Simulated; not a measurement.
A set of 12 reactions (group exchange), with CCSD(T)/CBS values in kJ/mol:

```csv
reaction,ΔE
`C=CB(Cl)Cl` + CH₃OH → `C=CB(Cl)CO` + HCl,86.5
`[CH3][Ga]([NH2])[NH2]` + `CON` → `C[O][Ga]([CH3])[NH2]` + `NN`,-59.2
`CCB(F)F` + `[AlH2][I]` → `C[CH2][AlH][I]` + `FBF`,9.6
`CCCCCCCC` + `N#C[SiH3]` → `CC[SiH2]C#N` + `CCCCCC`,-36.6
`CO[CH2][AlH][F]` + `CC` → `CC[CH2][AlH][F]` + CH₃OH,-53.1
`C[Te]C=N` + `C/C(Cl)=N\[SiH3]` → `N=C[Te][SiH3]` + `C/N=C(/C)Cl`,-1.1
`C[SiH2]SS` + `[CH3][SbH][SH]` → `C[SiH2][SbH][SH]` + `CSS`,50.7
`C[S][SnH2][Cl]` + `CC(Cl)Cl` → `C[S][SnH]([Cl])[Cl]` + `CCCl`,-161.6
`CO[SiH2]S[SiH2]Cl` + CH₄ → `C[SiH2]S[SiH2]Cl` + CH₃OH,103.0
`C/C=[CH]/[AlH2]` + `BCl` → `C/C=C\BCl` + `[AlH3]`,-14.7
`C=CC[SiH](F)F` + `C=C[CH2][GeH3]` → `F[SiH](F)[GeH3]` + `C=CCCC=C`,33.0
`CSBCl` + `[AlH3]` → `[AlH2][BH]Cl` + CH₃SH,117.7
```

Isolated molecules relaxed with PBE0-D4/def2-TZVP; ΔE leaves out vibrations. CBS: MP2 limit from def2 TZ/QZ plus the TZ coupled-cluster correction, frozen cores. This one scheme is used for every species. Double bonds are as drawn, so ΔE can hold a change between cis and trans. Functionals use def2-TZVPP. B3LYP here is the variant with VWN-RPA as its local correlation; programs differ in this. def2 core potentials past Kr. For Ga, Ge, I, Sb, Sn, Te outer-core shells are correlated without core-valence functions, which leaves a few kJ/mol of doubt a bond. Scalar relativity is left out up to krypton. Each species was taken in one conformer, which may not be the lowest.

Problem. Give the mean, mean absolute and largest difference (level minus CCSD(T)/CBS, kJ/mol) for: PBE0-D4, B3LYP-D4, ωB97M-V, B2PLYP, PBE, r2SCAN, PBE0, HF/def2-TZVPP, MP2/def2-TZVPP, SCS-MP2/def2-TZVPP, CCSD(T)/def2-TZVPP, SCS-MP2/def2-QZVPP, MP2/CBS(def2), CCSD/CBS(def2). (Estimate.)

Solution. The calculation gave: 
```
             level  mean  mean absolute  largest
           PBE0-D4  -2.5            4.9    -11.7
          B3LYP-D4   0.6            3.6     12.0
           ωB97M-V   1.3            2.4      6.3
            B2PLYP   1.6            2.3      8.1
               PBE  -2.2            7.1    -15.5
            r2SCAN   0.6            4.0      9.2
              PBE0  -2.2            5.3    -11.8
     HF/def2-TZVPP   2.0            7.1     13.0
    MP2/def2-TZVPP   2.1            4.0     12.6
SCS-MP2/def2-TZVPP   2.8            3.5      6.1
CCSD(T)/def2-TZVPP   1.3            1.6      6.2
SCS-MP2/def2-QZVPP   2.0            2.9      6.0
     MP2/CBS(def2)   0.9            4.3     11.9
    CCSD/CBS(def2)  -0.2            1.4     -3.7
```

The largest T1 diagnostic in the set is 0.014, for `N=C[Te][SiH3]` (customary mark 0.02).

CCSD(T)/CBS is a level of theory with its own doubt, and the functionals carry their triple-zeta basis error, so these figures describe this set and don't rank the functionals.

Wall-clock times of runs on species here (2 to 26 atoms): PBE0-D4/def2-TZVPP single point (45 runs), 0.2 to 6 s each on 2 to 6 threads, plus one NVIDIA H100 GPU for 5 of the runs; wB97M-V/def2-TZVPP single point (45 runs), 0.8 to 23 s each on 2 to 6 threads, plus one NVIDIA H100 GPU for 5 of the runs; MP2/def2-QZVPP single point (33 runs), 4.8 to 53 s each on 2 to 6 threads, plus one NVIDIA H100 GPU for 7 of the runs; PBE0-D4/def2-TZVP vibrational analysis (33 runs), 1.5 s to 5.9 min each on 2 to 4 threads, plus one NVIDIA H100 GPU for 2 of the runs. They ran on various AMD EPYC, Arm Neoverse and Intel Xeon processors (where recorded). Some hosts and some GPUs were shared, so the times are rough. The program was a development build.
